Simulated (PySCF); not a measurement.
Work out the structure from these simulated measurements.

Formula: C4H11BO.

* 13C NMR: chemical shifts (computed TMS as zero) by class: 64.0 (1 C), 20.1 (1 C), 5.1 (2 C) ppm [GIAO B3LYP/pcSseg-1]
* Dipole: 1.42 D [B3LYP/def2-SVPD]
* UV, strongest line: among the 10 lowest singlet transitions: S5 at 8.14 eV (152 nm, f = 0.124) [TDDFT B3LYP/def2-SVPD]
* Rotational structure: rotational constants A, B, C: 5.774, 2.076, 1.751 GHz [PBE0-D3(BJ)/def2-SVP]
* XPS: B1s 195.9, C1s 289.7 (×2), C1s 290.8, C1s 292.2, O1s 538.2 eV [ΔSCF SCAN, pcX-2 on the ionised atom, pcseg-1 elsewhere, spin-free X2C]
* NMR, other nuclei: isotropic shieldings of nuclei other than C and H, by class: 44 (1 B), 121 (1 O) ppm [GIAO B3LYP/pcSseg-1]

Gas-phase values; electronic properties from PySCF, density fitting. Levels stand in brackets. Isolated species at its PBE0-D3(BJ)/def2-SVP geometry (one conformer only). NMR classes are plain means over equivalent atoms (diastereotopic ones count apart unless rotation or inversion swaps them), as if these changed places fast.

Q: Propose a structure and show how it fits.

A: 4 carbons fall into 3 classes; from least to most shielded: carbon bonded to C, O and 2 H (64.0 ppm), carbon bonded to C and 3 H (20.1 ppm), carbon bonded to B and 3 H (5.1 ppm, 2 C, up to 8.0 ppm apart in this geometry). The other shieldings belong to: 44 ppm, boron bonded to 2 C and O; 121 ppm, oxygen bonded to B and C. The core levels belong to: B1s 195.9 eV, boron bonded to 2 C and O; C1s 289.7 eV, carbon bonded to B and 3 H; C1s 290.8 eV, carbon bonded to C and 3 H; C1s 292.2 eV, carbon bonded to C, O and 2 H; O1s 538.2 eV, oxygen bonded to B and C. One atom of each topological class was ionised and stands for its class. The optimised geometry has point group C1 and is an asymmetric top. Structure: BMe2(OEt), `CCOB(C)C`. Computed isomers that give other values at the same levels: `[BH3-][O+]1CCCC1` (rotational constant A: 6.436 GHz; this holds for the one conformer computed); `COCB(C)C` (rotational constant A: 6.645 GHz; this holds for the one conformer computed); `[H]B([H])([H])<-O1CCCC1` (core binding energies: B1s 194.1, C1s 291.6 (×2), C1s 292.8 (×2), O1s 540.0 eV). The assignments are read from this structure; whether some other isomer fits the data as well wasn't checked.

Timing: 7 timed runs behind this (inputs of 17 atoms) took 15 to 84 s of wall time each (median 42 s), on one thread of various AMD EPYC and Arm Neoverse processors (where recorded). For example: B3LYP/pcSseg-1 NMR shielding, 15 s; PBE0-D3(BJ)/def2-SVP geometry optimisation (3 runs), 33 to 43 s each; TDDFT B3LYP/def2-SVPD, 42 s. Each time covers all that its run computed. Some hosts were shared with other jobs.
